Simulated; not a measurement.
Relaxation of a periodic cell of 13 atoms, Zr5Se8 (surface 1T-ZrSe2 monolayer, adsorbate Zr), to a largest force component of 0.03 eV/Å in at most 60 steps.

Level of theory: DFT PBE, scalar-relativistic, plane waves, PAW. Settings: PAW set soft_1, cutoff 420 eV, k mesh 2x2x1, gaussian smearing 0.02 eV, no spin polarisation.

```xyz
13
Lattice="7.6000 0.0000 0.0000 -3.8000 6.5818 0.0000 0.0000 0.0000 14.9000" Properties=species:S:1:pos:R:3:forces:R:3
Zr 0.000 0.000 2.450 0.09 0.48 -0.23
Se 1.900 1.097 3.900 -0.02 -0.20 1.68
Se 0.000 2.194 1.000 -0.04 0.05 -1.47
Zr -1.900 3.291 2.450 -0.07 -0.26 -0.30
Se 0.000 4.388 3.900 -0.28 -0.05 2.88
Se -1.900 5.485 1.000 0.00 -0.07 -1.15
Zr 3.800 0.000 2.450 -0.08 0.58 -0.27
Se 5.700 1.097 3.900 -0.01 -0.05 1.61
Se 3.800 2.194 1.000 0.06 0.02 -1.48
Zr 1.900 3.291 2.450 0.03 -0.48 -0.23
Se 3.800 4.388 3.900 0.33 -0.01 2.72
Se 1.900 5.485 1.000 -0.02 -0.07 -1.26
Zr -1.802 4.470 6.320 -0.01 0.05 -2.48
```

Q: Where does it end, and by what steps?

A: It converged. The force dipped under the threshold on the way, but the program's further checks kept it going. Limits of this set-up: coarse k mesh, slab without dipole correction. After 16 steps the energy has fallen by 5.303 eV; Zr13 moved furthest, 1.54 Å. Joined: Zr1–Zr13 (4.84 → 3.37 Å), Se2–Zr13 (4.02 → 2.51 Å), Zr7–Zr13 (4.76 → 3.38 Å).

```
step  energy less start (eV)  largest force component (eV/Å)  accepted
   0                  0.0000                           2.878       yes
   1                 -1.9082                           3.142       yes
   2                 -2.6195                           2.834       yes
   3                 -3.1720                           2.018       yes
   4                 -3.6656                           1.373       yes
   5                 -4.1440                           1.342       yes
   6                 -4.5975                           1.553       yes
   7                 -4.9673                           1.096       yes
   8                 -5.1594                           0.628       yes
   9                 -5.2767                           0.212       yes
  10                 -5.2559                           0.283        no
  11                 -5.2929                           0.187       yes
  12                 -5.2777                           0.247        no
  13                 -5.2992                           0.074       yes
  14                 -5.3008                           0.051       yes
  15                 -5.3028                           0.011       yes
  16                 -5.3029                           0.012       yes
```

```xyz
13
Lattice="7.6000 0.0000 0.0000 -3.8000 6.5818 0.0000 0.0000 0.0000 14.9000" Properties=species:S:1:pos:R:3
Zr -0.002 -0.090 2.537
Se 1.908 1.141 4.170
Se -0.022 2.118 0.949
Zr -1.893 3.268 2.561
Se 0.177 4.231 4.243
Se -1.892 5.421 0.930
Zr 3.818 -0.090 2.537
Se 5.708 1.022 4.160
Se 3.837 2.118 0.948
Zr 1.907 3.202 2.436
Se 3.637 4.231 4.243
Se 1.908 5.423 0.915
Zr -1.893 5.385 5.090
```

Time of the run: 2.8 min on 2 threads of Arm Neoverse V1, with other jobs on the host, peak memory 1.3 GiB.
